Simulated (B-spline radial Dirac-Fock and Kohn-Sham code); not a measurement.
## Fm³³⁺: scattering cross sections and density moments

System: the Fm³³⁺ ion, configuration [Kr] 4d10 4f14 5s2 5p5.

Calculated with an atomic code on a B-spline grid, using configuration-average Dirac-Fock orbitals.

| Item | Value |
| --- | --- |
| Sum of ⟨r⟩ | 16.27 bohr |
| Sum of ⟨r²⟩ | 6.190 bohr² |
| Sum of ⟨1/r⟩ | 882.61 per bohr |
| Langevin diamagnetic susceptibility | -4.90 × 10⁻⁶ cm³/mol |
| Lamb shielding (α²/3)Σ⟨1/r⟩ | 15670 ppm |

Coherent scattering is the Thomson cross section weighted by f₀², without anomalous dispersion; incoherent scattering is Klein-Nishina weighted by S. The Lamb formula is the non-relativistic shielding expression. Electron correlation is left out. A dash stands where the photon energy is too low for the impulse approximation behind that column.

```
hν (keV)  coherent (b)  incoherent (b)  incoherent per electron (b)
       1          2973               –                            –
       2          2934               –                            –
  8.0478          2325           3.850                       0.0575
 17.4793          1325           9.950                        0.149
      20          1148           11.26                        0.168
      30         701.3           15.43                        0.230
     500         6.872           18.47                        0.276
    1000         1.843           13.87                        0.207
```

Incoherent scattering overtakes coherent scattering between 30 and 500 keV.
